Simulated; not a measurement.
Gas-phase electronic energies from the program, PBE0-D4/def2-TZVP geometries. CBS: MP2 limit from def2 TZ/QZ plus the TZ coupled-cluster correction, frozen cores. Functionals use def2-TZVPP. For Ge outer-core shells are correlated without core-valence functions, which leaves a few kJ/mol of doubt a bond. Scalar relativity is left out up to krypton. One conformer a species, not always the lowest.

Consider the redistribution: `CB(C)[SiH2]Cl` + `CC[NH][GeH3]` → `CBC` + `CC[N]([GeH3])[SiH2]Cl`.

`CB(C)[SiH2]Cl`:

Z-matrix (Å, degrees):
```
C
B 1 1.555
H 1 1.093 2 114.4
H 1 1.103 2 105.0 3 114.4
H 1 1.093 2 114.6 3 -128.9
C 2 1.561 1 121.7 3 146.1
Si 2 2.025 1 120.7 3 -34.4
H 6 1.103 2 104.6 1 -87.3
H 6 1.092 2 116.3 1 156.1
H 6 1.094 2 113.5 1 27.5
Cl 7 2.073 2 112.6 1 7.3
H 7 1.489 2 112.0 1 127.8
H 7 1.490 2 111.1 1 -112.4
```

`CC[NH][GeH3]`:

Cartesian coordinates in Å:
```
C -0.753 -0.164 -1.862
C -0.607 0.248 -0.410
N 0.642 -0.236 0.151
Ge 0.897 -0.090 1.966
H 0.046 0.270 -2.471
H -1.706 0.178 -2.273
H -0.698 -1.250 -1.959
H -1.428 -0.186 0.172
H -0.720 1.342 -0.331
H 1.435 0.092 -0.385
H 2.314 -0.599 2.267
H -0.169 -0.965 2.643
H 0.747 1.360 2.491
```

`CBC`:

Cartesian coordinates in Å:
```
C 0.932 0.056 -1.018
B -0.461 -0.058 -0.331
C -0.663 -0.021 1.213
H 0.993 1.091 -1.391
H 1.036 -0.571 -1.907
H 1.788 -0.092 -0.357
H -1.434 -0.183 -1.031
H -1.574 0.494 1.526
H 0.191 0.355 1.782
H -0.808 -1.071 1.515
```

`CC[N]([GeH3])[SiH2]Cl`:

Z-matrix (Å, degrees):
```
C
C 1 1.519
H 1 1.093 2 111.4
H 1 1.092 2 110.8 3 -120.1
H 1 1.093 2 110.4 3 119.7
N 2 1.464 1 114.1 3 60.9
H 2 1.097 1 109.7 3 -61.7
H 2 1.096 1 109.4 3 -177.5
Si 6 1.700 2 119.5 1 96.1
Ge 6 1.851 2 116.8 1 -74.0
Cl 9 2.075 6 114.1 2 -77.0
H 9 1.479 6 109.1 2 164.7
H 9 1.482 6 109.5 2 40.2
H 10 1.533 6 107.2 2 -168.0
H 10 1.540 6 111.9 2 71.2
H 10 1.539 6 106.4 2 -48.0
```

```csv
level,ΔE (kJ/mol)
PBE,-68.7
MP2/CBS(def2),-102.8
```

Problem. What does CCSD(T)/CBS give? (Estimate.)

Solution. The calculation gave: -93.6 kJ/mol. The listed levels differ from it by 24.9, -9.2 kJ/mol.

Largest T1 diagnostic among the species: 0.011.

From PBE to PBE0 (25 % exact exchange), in def2-TZVPP and without D4, ΔE moves by −6.3 kJ/mol. The D4 term adds −10.0 kJ/mol with B3LYP and −5.7 kJ/mol with PBE0; it sums over pairs of atoms, weighted by their polarisabilities, and B3LYP, whose exchange is more repulsive, gets the larger term.

B3LYP here is the variant with VWN-RPA as its local correlation; programs differ in this.

CCSD(T)/CBS has its own doubt, a few kJ/mol and more with outer-core shells, so smaller differences from it don't rank the levels.

Wall times of runs on species here (10 to 16 atoms): PBE0-D4/def2-TZVPP single point (4 runs), 1.9 to 4.8 s each on 2 to 4 threads, plus one NVIDIA H100 GPU for one of the runs; CCSD(T)/def2-TZVPP single point (4 runs), 6 s to 4.1 min each on 2 to 4 threads, plus one NVIDIA H100 GPU for 2 of the runs; PBE0-D4/def2-TZVP relaxation (4 runs), 21 to 59 s each on 2 to 4 threads, plus one NVIDIA H100 GPU for 2 of the runs; PBE0-D4/def2-TZVP vibrational analysis (3 runs), 75 s to 1.8 min each on 2 to 3 threads, plus one NVIDIA H100 GPU for 2 of the runs. They ran on AMD EPYC 7R13 or Arm Neoverse V1 (where recorded). Some hosts and some GPUs were shared with other jobs. The program was a development build.
